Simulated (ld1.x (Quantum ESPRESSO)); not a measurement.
# Building the PAW potential for Tb (LDA (PZ), scalar-relativistic).

Input for ld1.x (Quantum ESPRESSO) 7.5:

```
&input
   title='Tb', zed=65., rel=1, dft='PZ', iswitch=3,
   config='[Xe] 4f8 5d1 6s2 6p0',
   nld=3, rlderiv=3.95, eminld=-2.0, emaxld=5.0, deld=0.02
 /
 &inputp
   pseudotype=3, lpaw=.true., tm=.true., lloc=-1, rcloc=2.70,
   nlcc=.true.,
   which_augfun='PSQ', rmatch_augfun_nc=.true.,
   file_pseudopw='Tb.UPF', file_wfcaegen='ae.wfc', file_wfcncgen='nc.wfc', file_beta='beta', file_chi='chi', file_wfcusgen='us.wfc'
 /
6
6S  1  0   2.00   0.00  2.70  3.00  0.0
6S  1  0   0.00   0.75  2.70  3.00  0.0
6P  2  1   0.00   0.00  2.60  3.65  0.0
6P  2  1   0.00   4.30  2.60  3.65  0.0
5D  3  2   1.00   0.00  2.60  3.00  0.0
5D  3  2   0.00   4.90  2.60  3.00  0.0
 &test
   configts(1)='5d1 6s2 6p0'
 /
```

Command:

```bash
ld1.x < Tb.in > Tb.out
```

Output (shortened: banner, matrices, multipoles, cross overlaps and the repeated all-electron block are left out):

```
[... start of the log left out ...]
     s(6S/6S) =  1.000000  <r> =   3.8962  <r2> =   17.2703  r(max) =   3.2809
     s(6P/6P) =  1.000000  <r> =   5.4998  <r2> =   34.8700  r(max) =   4.5408

     ------------------------ End of All-electron run ------------------------

     --------------------- Generating PAW atomic setup --------------------

      Generating local potential from pseudized AE potential:
      Matching radius rcloc =   2.7000

      Local pseudo, rcloc= 2.720 Estimated cut-off energy=     3.34 Ry

      Computing core charge for nlcc:

       r > 2.37 : true rho core
       r < 2.37 : rho core = a sin(br)/r    a=   1.52  b=   1.15

      Integrated core pseudo-charge :   3.94
      Wfc-us  6S rcutus= 3.006  Estimated cut-off energy=    13.47 Ry
      Wfc-us  6S rcutus= 3.006  Estimated cut-off energy=     6.33 Ry
      Wfc-us  6P rcutus= 3.672  Estimated cut-off energy=     5.30 Ry
      Wfc-us  6P rcutus= 3.672  Estimated cut-off energy=     6.45 Ry
      Wfc-us  5D rcutus= 3.006  Estimated cut-off energy=    12.69 Ry
      Wfc-us  5D rcutus= 3.006  Estimated cut-off energy=    16.87 Ry

     Required augmentation: PSQ   radius:    3.650000

     Q pseudized with Bessel functions
     Expected ecutrho=      71.3266 due to l1=  2   l2=  2

 %%%%%%%%%%%%%%%%%%%%%%%%%%%%%%%%%%%%%%%%%%%%%%%%%%%%%%%%%%%%%%%%%%%%%%%%%%%%%%
     Error in routine new_paw_hamiltonian (1):
     negative rho
 %%%%%%%%%%%%%%%%%%%%%%%%%%%%%%%%%%%%%%%%%%%%%%%%%%%%%%%%%%%%%%%%%%%%%%%%%%%%%%

     stopping ...
```

The run stopped because the spherical valence density built from the smooth waves and the augmentation charge turned negative at some radius.

The run took about 0.21 s on one core of a shared server CPU.
